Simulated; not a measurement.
Born–Oppenheimer molecular dynamics of Ge2H6 (8 atoms, charge 0, multiplicity 1). It starts from a relaxed structure.

All numbers below come from RKS PBE/def2-SVP.

```json
{
  "ensemble": "NVE (velocity Verlet)",
  "time step": "0.5 fs",
  "steps asked": "300",
  "starting velocities drawn for": "1000 K",
  "seed": "347410"
}
```

Frames 1 fs apart, positions in Å, forces in eV/Å.

Velocities at 50 fs (Å/ps):

```
Ge -0.46 0.25 0.56
H 2.19 2.25 -2.77
Ge -0.32 0.69 0.25
H 37.49 -31.91 -6.20
H 2.69 0.31 20.07
H -23.13 -25.81 -32.55
H 23.36 -2.95 -19.47
H 13.01 -9.96 -16.89
```

```xyz
8
Properties=species:S:1:pos:R:3:forces:R:3 time_fs=50 energy_less_start_eV=0.425 T=453
Ge -0.032 -0.008 0.000 0.85 0.05 0.42
H 0.239 -0.147 1.516 -0.43 0.05 0.22
Ge 2.291 0.007 -0.802 -0.14 -1.18 0.73
H 2.827 -1.471 -0.639 -0.16 0.24 -0.62
H 2.189 0.705 -2.117 0.19 0.03 -1.27
H 3.438 0.738 -0.104 -0.06 0.50 0.59
H -0.505 1.403 -0.370 -0.43 0.16 0.05
H -0.974 -1.149 -0.472 0.17 0.14 -0.11
8
Properties=species:S:1:pos:R:3:forces:R:3 time_fs=51 energy_less_start_eV=0.515 T=338
Ge -0.033 -0.007 0.000 0.90 -0.10 0.35
H 0.239 -0.144 1.514 -0.45 0.05 0.25
Ge 2.291 0.007 -0.802 -0.46 -2.10 0.62
H 2.863 -1.501 -0.648 -0.38 0.70 -0.65
H 2.192 0.706 -2.104 0.14 0.14 -1.53
H 3.415 0.715 -0.133 0.53 0.88 0.99
H -0.484 1.401 -0.389 -0.47 0.22 0.04
H -0.960 -1.159 -0.489 0.19 0.21 -0.07
8
Properties=species:S:1:pos:R:3:forces:R:3 time_fs=52 energy_less_start_eV=0.595 T=236
Ge -0.033 -0.007 0.001 0.93 -0.16 0.28
H 0.235 -0.141 1.515 -0.46 0.06 0.25
Ge 2.290 0.008 -0.801 -0.76 -2.69 0.30
H 2.896 -1.524 -0.664 -0.55 1.00 -0.64
H 2.197 0.708 -2.104 0.11 0.13 -1.51
H 3.397 0.700 -0.153 1.02 1.19 1.30
H -0.467 1.401 -0.408 -0.49 0.22 0.05
H -0.945 -1.166 -0.507 0.19 0.25 -0.03
8
Properties=species:S:1:pos:R:3:forces:R:3 time_fs=53 energy_less_start_eV=0.614 T=212
Ge -0.033 -0.007 0.002 0.95 -0.14 0.22
H 0.226 -0.138 1.518 -0.46 0.06 0.22
Ge 2.290 0.008 -0.801 -0.84 -2.85 -0.10
H 2.924 -1.538 -0.685 -0.66 1.18 -0.60
H 2.203 0.711 -2.120 0.10 0.01 -1.24
H 3.389 0.697 -0.160 1.22 1.31 1.42
H -0.455 1.403 -0.426 -0.48 0.16 0.08
H -0.927 -1.171 -0.526 0.17 0.26 0.00
8
Properties=species:S:1:pos:R:3:forces:R:3 time_fs=54 energy_less_start_eV=0.559 T=282
Ge -0.033 -0.007 0.002 0.96 -0.04 0.18
H 0.213 -0.134 1.523 -0.46 0.06 0.17
Ge 2.289 0.007 -0.800 -0.60 -2.60 -0.44
H 2.945 -1.541 -0.713 -0.72 1.25 -0.54
H 2.210 0.714 -2.147 0.11 -0.17 -0.79
H 3.392 0.706 -0.154 1.04 1.19 1.29
H -0.447 1.407 -0.444 -0.46 0.07 0.12
H -0.908 -1.173 -0.544 0.13 0.24 0.01
8
Properties=species:S:1:pos:R:3:forces:R:3 time_fs=55 energy_less_start_eV=0.462 T=406
Ge -0.033 -0.007 0.003 0.96 0.11 0.15
H 0.196 -0.129 1.530 -0.46 0.06 0.10
Ge 2.288 0.006 -0.800 -0.12 -2.05 -0.67
H 2.960 -1.532 -0.745 -0.72 1.22 -0.45
H 2.218 0.715 -2.181 0.12 -0.35 -0.28
H 3.405 0.726 -0.136 0.58 0.88 0.97
H -0.444 1.411 -0.461 -0.42 -0.05 0.16
H -0.888 -1.173 -0.562 0.07 0.19 0.01
8
Properties=species:S:1:pos:R:3:forces:R:3 time_fs=56 energy_less_start_eV=0.369 T=525
Ge -0.033 -0.006 0.004 0.96 0.28 0.14
H 0.174 -0.124 1.538 -0.44 0.06 0.02
Ge 2.288 0.005 -0.800 0.43 -1.35 -0.79
H 2.967 -1.511 -0.782 -0.68 1.08 -0.36
H 2.227 0.714 -2.218 0.12 -0.50 0.20
H 3.424 0.755 -0.108 0.00 0.48 0.57
H -0.445 1.415 -0.475 -0.38 -0.17 0.21
H -0.867 -1.172 -0.580 0.00 0.12 0.00
8
Properties=species:S:1:pos:R:3:forces:R:3 time_fs=57 energy_less_start_eV=0.310 T=601
Ge -0.032 -0.006 0.005 0.95 0.44 0.14
H 0.148 -0.118 1.545 -0.42 0.06 -0.05
Ge 2.287 0.004 -0.800 0.87 -0.61 -0.83
H 2.969 -1.480 -0.822 -0.57 0.83 -0.26
H 2.237 0.707 -2.253 0.10 -0.58 0.58
H 3.443 0.788 -0.075 -0.51 0.09 0.18
H -0.450 1.417 -0.488 -0.34 -0.27 0.24
H -0.846 -1.169 -0.599 -0.07 0.04 -0.01
8
Properties=species:S:1:pos:R:3:forces:R:3 time_fs=58 energy_less_start_eV=0.289 T=629
Ge -0.032 -0.006 0.005 0.93 0.56 0.14
H 0.118 -0.111 1.553 -0.39 0.05 -0.12
Ge 2.287 0.003 -0.800 1.11 0.15 -0.82
H 2.964 -1.441 -0.865 -0.39 0.44 -0.16
H 2.248 0.695 -2.283 0.07 -0.60 0.86
H 3.456 0.822 -0.041 -0.90 -0.23 -0.14
H -0.458 1.416 -0.499 -0.30 -0.33 0.27
H -0.825 -1.166 -0.617 -0.13 -0.03 -0.02
8
Properties=species:S:1:pos:R:3:forces:R:3 time_fs=59 energy_less_start_eV=0.298 T=617
Ge -0.031 -0.005 0.006 0.89 0.64 0.14
H 0.084 -0.105 1.559 -0.35 0.03 -0.18
Ge 2.286 0.002 -0.800 1.16 0.90 -0.76
H 2.957 -1.398 -0.909 -0.15 -0.08 -0.09
H 2.260 0.677 -2.305 0.03 -0.55 1.03
H 3.462 0.854 -0.007 -1.14 -0.48 -0.39
H -0.469 1.413 -0.507 -0.27 -0.36 0.28
H -0.806 -1.163 -0.635 -0.18 -0.09 -0.03
8
Properties=species:S:1:pos:R:3:forces:R:3 time_fs=60 energy_less_start_eV=0.323 T=586
Ge -0.030 -0.005 0.007 0.84 0.64 0.11
H 0.047 -0.097 1.564 -0.30 0.02 -0.21
Ge 2.286 0.001 -0.800 1.04 1.60 -0.64
H 2.947 -1.356 -0.954 0.14 -0.68 -0.04
H 2.273 0.654 -2.317 -0.02 -0.45 1.08
H 3.456 0.882 0.023 -1.26 -0.65 -0.56
H -0.482 1.406 -0.512 -0.24 -0.34 0.27
H -0.789 -1.161 -0.654 -0.21 -0.13 -0.02
8
Properties=species:S:1:pos:R:3:forces:R:3 time_fs=61 energy_less_start_eV=0.345 T=558
Ge -0.030 -0.004 0.008 0.78 0.57 0.07
H 0.007 -0.090 1.566 -0.25 -0.01 -0.23
Ge 2.286 0.000 -0.800 0.84 2.14 -0.44
H 2.939 -1.320 -1.000 0.42 -1.23 -0.01
H 2.285 0.627 -2.318 -0.07 -0.30 1.03
H 3.438 0.903 0.047 -1.28 -0.76 -0.67
H -0.498 1.396 -0.515 -0.22 -0.28 0.24
H -0.774 -1.160 -0.673 -0.22 -0.13 0.01
```

Of the whole run (150 fs, mean temperature of the second half 492 K): The conserved energy stayed within 0.35 meV per atom of its start (net change 0.29 meV per atom), so the integration is sound. Over the second half the temperature averaged 0.49 of the 1000 K drawn at the start: a run that starts near a minimum puts about half its kinetic energy into the potential. A run of 0.15 ps of so small a system gives no equilibrium averages.

Time of the run: 12 min on 1 thread of Arm Neoverse V1, on a shared host, peak memory 0.14 GiB.
